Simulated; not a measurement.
Reactions of `B[SiH](C)CC`.

Computed with an electronic-structure code on PBE0-D4/def2-TZVP structures; ΔE is electronic, products minus reactants. CBS: MP2 limit from def2 TZ/QZ plus the TZ coupled-cluster correction, frozen cores. Functionals use def2-TZVPP. B3LYP here is the variant with VWN-RPA as its local correlation; programs differ in this. def2 core potentials past Kr. For Ge, In outer-core shells are correlated without core-valence functions, which leaves a few kJ/mol of doubt a bond. Scalar relativity is left out up to krypton. One conformer a species, not always the lowest.

```
                                                                       reaction  PBE0-D4 (kcal/mol)  ωB97X-V (kcal/mol)  MP2/CBS(def2) (kcal/mol)  B3LYP-D4 (kcal/mol)  CCSD(T)/CBS(def2) (kcal/mol)
          `B[SiH](C)CC` + `C[SiH2]OB[SiH3]` → `B[SiH](C)B[SiH3]` + `CCO[SiH2]C`                48.4                49.9                      53.6                 50.0                          50.8
                            `B[SiH](C)CC` + `FB1CC1` → `CC[SiH](C)F` + `BB1CC1`               -18.6               -18.6                     -20.4                -19.9                         -19.2
`B[SiH](C)CC` + `[NH2][In]([Cl])[Cl]` → `B[SiH](C)Cl` + `C[CH2][In]([NH2])[Cl]`                 4.0                 4.3                       1.1                  3.4                           2.8
                      `B[SiH](C)CC` + `C[SiH2]CF` → `B[SiH](F)CC` + `CC[SiH2]C`               -45.0               -45.7                     -50.2                -45.8                         -47.9
                       `B[SiH](C)CC` + `OCO[SiH3]` → `BOCO[SiH3]` + `CC[SiH2]C`               -40.3               -41.9                     -43.3                -43.2                         -41.9
                        `B[SiH](C)CC` + `C=C(F)BO` → `BC(=C)BO` + `CC[SiH](C)F`               -58.2               -59.4                     -66.8                -60.3                         -62.8
                               `B[SiH](C)CC` + `CC#CC` → `CC#CCCC` + `B[SiH2]C`                 7.3                 6.5                       6.9                  7.2                           6.7
                                   `B[SiH](C)CC` + `CBO` → `CBOCC` + `B[SiH2]C`                15.8                14.4                      17.8                 14.3                          16.0
                        `B[SiH](C)CC` + `COB(F)Cl` → `BB(Cl)OC` + `CC[SiH](C)F`                -2.8                -4.2                      -5.6                 -4.7                          -4.7
                    `B[SiH](C)CC` + `[NH2][GeH3]` → `B[NH][GeH3]` + `CC[SiH2]C`               -41.2               -41.8                     -43.6                -43.1                         -42.1
```

Largest T1 diagnostic: 0.015, for `B[SiH](C)B[SiH3]`.

Wall times of runs on species here (6 to 16 atoms): PBE0-D4/def2-TZVPP single point (26 runs), 1.2 to 23 s each on 2 to 4 threads, plus one NVIDIA H100 GPU for 3 of the runs; wB97X-V/def2-TZVPP single point (26 runs), 3 to 23 s each on 2 to 4 threads, plus one NVIDIA H100 GPU for 3 of the runs; PBE0-D4/def2-TZVP relaxation (26 runs), 8 s to 3.7 min each on 2 to 4 threads, plus one NVIDIA H100 GPU for 3 of the runs; PBE0-D4/def2-TZVP vibrational analysis (20 runs), 38 s to 5 min each on 2 to 4 threads, plus one NVIDIA H100 GPU for one of the runs. They ran on various AMD EPYC, Arm Neoverse and Intel Xeon processors (where recorded). Some hosts and some GPUs were shared with other jobs. The program was a development build.
